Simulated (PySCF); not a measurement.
Species: Cu(NCMe)(SMe), C3H6CuNS (singlet state).
SMILES: `CC#[N]->[Cu][S]C`

The closed-shell ground state was solved at several levels (PySCF, density fitting, gas phase, non-relativistic). Isolated species at its PBE0-D3(BJ)/def2-SVP geometry, gas phase.

| level | basis functions | total energy (Eh) | HOMO (eV) | LUMO (eV) | gap (eV) | dipole (D) |
| --- | --- | --- | --- | --- | --- | --- |
| PBE/pcSseg-1 (pcSseg-2 on Cu) | 195 | -2210.8238 | -3.90 | -1.69 | 2.21 | 9.26 |
| B3LYP/def2-SVPD | 189 | -2211.0380 | -4.80 | -1.20 | 3.60 | 10.36 |
| PBE0/pcSseg-1 (pcSseg-2 on Cu) | 195 | -2210.8473 | -4.87 | -0.79 | 4.08 | 10.49 |

Question: Estimate the row for B3LYP/pcSseg-1 (pcSseg-2 on Cu), a basis of 195 functions; the other rows only guide the guess.

Answer: Total energy -2211.5242 Eh, HOMO -4.65 eV, LUMO -1.01 eV, gap 3.64 eV, dipole 10.21 D.

Question: Over all these levels, which gives the widest orbital gap and which the narrowest?

Answer: PBE0/pcSseg-1 (pcSseg-2 on Cu) (global hybrid, 25 % exact exchange) has the widest, 4.08 eV, and PBE/pcSseg-1 (pcSseg-2 on Cu) (GGA) the narrowest, 2.21 eV. The two share the basis. From the narrowest to the widest the HOMO moves by -0.97 eV and the LUMO by +0.90 eV.

Question: In the pcSseg-1 (pcSseg-2 on Cu) basis, how does the gap go with the fixed share of exact exchange?

Answer: PBE (0 %) 2.21 eV; B3LYP (20 %) 3.64 eV; PBE0 (25 %) 4.08 eV. Each rise in the share widens the gap here.

Question: How far do the dipole and the HOMO energy spread over the levels?

Answer: The dipole runs from 9.26 to 10.49 D (mean 10.08 D) and the HOMO from -4.87 to -3.90 eV.

Wall times with 12 atoms in the input: B3LYP/pcSseg-1 Cu:pcSseg-2 NMR shielding, 35 s; PBE0/pcSseg-1 Cu:pcSseg-2 NMR shielding, 47 s; PBE/pcSseg-1 Cu:pcSseg-2 NMR shielding, 48 s; TDDFT B3LYP/def2-SVPD, 2.8 min. They ran on one thread of Arm Neoverse V1. Each time covers all that its run computed. The hosts were shared with other jobs.
